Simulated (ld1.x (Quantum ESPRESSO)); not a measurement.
## promethium (Pm): PAW pseudisation with PBE, scalar-relativistic reference atom.

```
Element                 : promethium (Pm)
Generator               : ld1.x (Quantum ESPRESSO) 7.5
Type                    : PAW
Functional              : PBE
Relativity              : scalar-relativistic
Frozen core             : [Kr] 4d10
Valence charge          : 15
Reference configuration : 4f4.5 5s2 5p6 5d0.5 6s2 6p0
Partial waves           : 5s (bound): rcut 2.10, rcutus 2.85 bohr; 6s (bound): rcut 2.10, rcutus 2.85 bohr; 5p (bound): rcut 2.20, rcutus 2.25 bohr; 6p (bound, empty): rcut 2.20, rcutus 2.25 bohr; 5d (bound): rcut 2.35, rcutus 2.50 bohr; 5d channel at 0.15 Ry: rcut 2.35, rcutus 2.50 bohr; 4f (bound): rcut 1.40, rcutus 1.70 bohr; 4f channel at 0.2 Ry: rcut 1.40, rcutus 1.70 bohr
Local potential         : all-electron potential smoothed inside 2.20 bohr (lloc = -1)
Core correction         : Bessel-smoothed model core, default radius (core density twice the valence density)
Augmentation charge     : BESSEL, radius 1.10 bohr
```

All-electron outer shells of the reference configuration (PBE, scalar-relativistic, ld1.x):

| shell | level (eV) | outermost node (bohr) | outermost maximum (bohr) |
| --- | --- | --- | --- |
| 4p | -239.93 | 0.31 | 0.58 |
| 4d | -125.86 | 0.29 | 0.60 |
| 5s | -43.52 | 0.70 | 1.29 |
| 5p | -24.00 | 0.75 | 1.46 |
| 4f | -4.67 | – | 0.63 |
| 6s | -3.76 | 1.72 | 3.63 |
| 5d | -2.32 | 0.85 | 2.12 |
| 6p | -1.29 | 2.06 | 4.84 |

What the tests gave:

* Cutoffs needed: 45 Ry and 70 Ry (the cutoffs (Ry, on a coarse ladder) from which the occupation-weighted sum of valence levels, in a spherical-Bessel basis at the reference potential, stays within 10 and 1 mRy of its value at 400 Ry)
* Ghost test: no extra level below or beside the all-electron valence levels (s, p, d, f tested) (spherical-Bessel basis up to 400 Ry, 20 bohr box)
* Configuration tests: test run stopped at test 2 of 7 (negative rho)
* Lowest eigenvalue of the overlap operator: 0.02 (s channel)

Generation and tests took about 2.1 s on one core of a shared server CPU.
